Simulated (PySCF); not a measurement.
Question: Give a GFN2-xTB geometry of `CO[SiH2]OC`.

Answer: 
```xyz
13
C2H8O2Si angstrom
C      2.266    0.452    0.099
O      0.883    0.425   -0.073
Si     0.003   -0.527   -1.053
O     -1.533   -0.060   -0.921
C     -2.329    0.097    0.216
H      2.765    0.731   -0.831
H      2.497    1.191    0.868
H      2.641   -0.525    0.414
H      0.232   -0.281   -2.468
H      0.216   -1.926   -0.661
H     -3.262    0.572   -0.093
H     -1.832    0.725    0.958
H     -2.552   -0.874    0.665
```

Orientation and origin are arbitrary. Atoms count from 1 in this order. Si3 (oxygen-bound silicon) is distorted tetrahedral (angles from 100.4° to 113.7°).

Bonds between heavy atoms (Å): C1–O2 1.394, O2–Si3 1.625, Si3–O4 1.611, O4–C5 1.397.

Structure optimised with GFN2-xTB, isolated species.

Point group: C1 (no symmetry element, even within 0.4 Å). No GFN2-xTB frequencies stand behind this structure, so it isn't proved a minimum. The numbers are those of one conformer (C1–O2–Si3–O4 -176°, O2–Si3–O4–C5 -53°).

The numbers are calculated, not measured.

The PBE0/pcSseg-1 NMR shielding run behind this (13 atoms in its input) took 10 s of wall time on one thread (processor not recorded).
